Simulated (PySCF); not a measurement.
Constitutional and geometric isomers with formula CH5NSi2. Isolated molecules, 0 K electronic values unless said otherwise. One relaxed conformer stands for each flexible species; it need not be the lowest. Strings in code marks are SMILES.

Calculation: PySCF with PBE-D3(BJ)/def2-TZVP // B3LYP-D3(BJ)/def2-TZVP. Excitations are Tamm–Dancoff values on a coarser integration grid. The basis has no diffuse functions, so Rydberg states are missing or too high.

```csv
species,T1 excitation (TDA) (eV),brightest of the four lowest singlets (TDA) (eV),HOMO–LUMO gap (eV),S1–T1 gap (TDA) (eV),S1 oscillator strength
`C(=[SiH2])N=[SiH2]` (Si–C–N–Si torsion 180°),1.30,3.62,1.90,1.35,0.000
`[SiH2]1[SiH2]C=N1`,[?],–,3.14,0.76,0.000
`C1=[SiH][SiH2]N1`,1.88,[?],[?],1.88,0.063
`N[SiH]=C=[SiH2]`,[?],–,2.76,0.28,0.000
```

Some entries are withheld; supply them.


- `[SiH2]1[SiH2]C=N1`, T1 excitation (TDA) (eV): 2.73
- `C1=[SiH][SiH2]N1`, brightest of the four lowest singlets (TDA) (eV): 3.90
- `C1=[SiH][SiH2]N1`, HOMO–LUMO gap (eV): 2.39
- `N[SiH]=C=[SiH2]`, T1 excitation (TDA) (eV): 2.56
